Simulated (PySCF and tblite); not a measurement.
Values are calculated unless marked as measured or tabulated.
5 regioisomers of C₆H₈FNS:

```json
{"isomer": "A", "SMILES": "[CH3:1][CH:2]([CH3:3])[c:4]1[cH:5][c:6]([F:7])[n:8][s:9]1"}
{"isomer": "B", "SMILES": "[CH3:1][CH:2]([CH3:3])[c:4]1[s:5][n:6][cH:7][c:8]1[F:9]"}
{"isomer": "C", "SMILES": "[CH3:1][CH:2]([CH3:3])[c:4]1[cH:5][s:6][n:7][c:8]1[F:9]"}
{"isomer": "D", "SMILES": "[CH3:1][CH:2]([CH3:3])[c:4]1[n:5][s:6][cH:7][c:8]1[F:9]"}
{"isomer": "E", "SMILES": "[CH3:1][CH:2]([CH3:3])[c:4]1[cH:5][c:6]([F:7])[s:8][n:9]1"}
```

Each isomer is a Boltzmann average at 298.15 K over at most 2 conformers: GFN2-xTB geometries, energies PBE0/pcSseg-1 (D3(BJ) added where defined), GFN2-xTB thermal terms. Programs: PySCF with density fitting and tblite.

Problem. Rank the isomers by free energy at 298.15 K.

Solution. 
```tsv
isomer	ΔG (kcal/mol)	ΔE, lowest conformer	conformers	largest weight %	rms dipole (D)
A	0.0	0.0	2	67	4.19
C	1.1	0.8	2	62	3.52
D	5.2	5.5	2	85	0.85
B	6.4	6.3	2	55	2.24
E	7.8	7.9	2	59	1.71
```

At least one structure keeps an imaginary mode at the tight-binding level.

The run behind this (17 atoms in its input) took 8.6 min of wall time on one thread of Arm Neoverse V1, with a peak memory of 0.95 GiB. The host was shared, so the time is rough.
